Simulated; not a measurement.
Reactions of CH6BNSi, SMILES `B[SiH2]C=N`.

Calculated with an electronic-structure code (gas phase, PBE0-D4/def2-TZVP geometries, no zero-point term in ΔE). CBS: MP2 limit from def2 TZ/QZ plus the TZ coupled-cluster correction, frozen cores. This one scheme is used for every species. Double bonds are as drawn, so ΔE can hold a change between cis and trans. For Ge outer-core shells are correlated without core-valence functions, which leaves a few kJ/mol of doubt a bond. Scalar relativity is left out up to krypton. One conformer a species, not always the lowest.

```csv
reaction,CCSD/CBS(def2) (eV),CCSD(T)/CBS(def2) (eV)
`B[SiH2]C=N` + `NC(O)O` → `B[SiH2]C(N)O` + `N=CO`,0.10,0.09
`B[SiH2]C=N` + `COC` → `B[SiH2]COC` + `C=N`,0.06,0.06
`B[SiH2]C=N` + `[OH][AlH][CH2]S` → `B[O][AlH][CH2]S` + `N=C[SiH3]`,-1.67,-1.65
`B[SiH2]C=N` + NH₃ → `B[SiH2]N` + `C=N`,-0.56,-0.52
`B[SiH2]C=N` + `C/C=C(\N)O` → `N=C[SiH2]N` + `B/C(O)=C/C`,-1.54,-1.55
`B[SiH2]C=N` + `[CH3][GeH3]` → `B[SiH2][CH2][GeH3]` + `C=N`,-0.13,-0.13
`B[SiH2]C=N` + `BCC(C)O` → `N=C[SiH2]O` + `BCC(B)C`,-2.03,-2.12
`B[SiH2]C=N` + `OCO` → `N=C[SiH3]` + `BOCO`,-1.65,-1.65
`B[SiH2]C=N` + `C=CCl` → `BC(=C)Cl` + `N=C[SiH3]`,-0.49,-0.50
`B[SiH2]C=N` + `N=CO` → `B[SiH2]C(=N)O` + `C=N`,0.15,0.15
```

Largest T1 diagnostic: 0.014, for `B[SiH2]C(=N)O`.

Wall-clock times of runs on species here (4 to 15 atoms): PBE0-D4/def2-TZVP relaxation (25 runs), 2.4 s to 1.7 min each; PBE0-D4/def2-TZVP vibrational analysis (15 runs), 7.5 s to 2.5 min each. They ran on 2 to 4 threads of various AMD EPYC, Arm Neoverse and Intel Xeon processors (where recorded). Some hosts were shared, and the program was a development build.
